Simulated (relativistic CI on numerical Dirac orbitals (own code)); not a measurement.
Slater and spin-orbit integrals, Ac⁵³⁺

Method of calculation: Dirac-Coulomb-Breit CI, separate exchange-only KLI orbitals for each configuration, model QED, unscaled Slater integrals (own radial code, finite nucleus).

Slater integrals F^k, G^k are unscaled and averaged over j, outside the closed core [Ar] 3d10; ζ comes from projecting the Hamiltonian with its Breit term on Σ l·s of the shell.

- 4s²4p⁵4d: ζ(4p) = 1.3515e+06, F^2(4p,4d) = 314060, G^1(4p,4d) = 385380, G^3(4p,4d) = 247810, ζ(4d) = 166600 cm⁻¹; <r>(4p) = 0.3174, <r^2>(4p) = 0.1144, <r>(4d) = 0.3156, <r^2>(4d) = 0.1141 (bohr units).
- 4s²4p⁵4f: ζ(4p) = 1.3484e+06, F^2(4p,4f) = 321020, G^2(4p,4f) = 240080, G^4(4p,4f) = 179980, ζ(4f) = 34091 cm⁻¹; <r>(4p) = 0.3176, <r^2>(4p) = 0.1146, <r>(4f) = 0.2889, <r^2>(4f) = 0.09395 (bohr units).
- 4s4p⁶4d: G^2(4s,4d) = 310680, ζ(4d) = 167260 cm⁻¹; <r>(4s) = 0.3063, <r^2>(4s) = 0.1058, <r>(4d) = 0.3157, <r^2>(4d) = 0.1141 (bohr units).

Averages of the first 10 configurations, taken without configuration mixing, which lowers the lowest level and can move excited configurations by several eV; other configurations of the list can lie among them:

| Configuration | Parity | States | Average energy above the lowest level (eV) |
| --- | --- | --- | --- |
| 4s²4p⁶ | even | 1 | 0.3 |
| 4s²4p⁵4d | odd | 60 | 329.6 |
| 4s²4p⁵4f | even | 84 | 611.4 |
| 4s4p⁶4d | even | 20 | 657.0 |
| 4s4p⁶4f | odd | 28 | 939.0 |
| 4p⁶4d4f | odd | 140 | 1598.9 |
| 4s²4p⁵5s | odd | 12 | 1217.4 |
| 4p⁶4d² | even | 45 | 1319.7 |
| 4p⁵4d³ | odd | 720 | 1644.9 |
| 4p⁵4d²4f | even | 3780 | 1921.0 |

Cost: the run behind this took 1.6 s of wall time on one thread of Intel Xeon 6975P-C (Granite Rapids). The host was shared with other jobs.
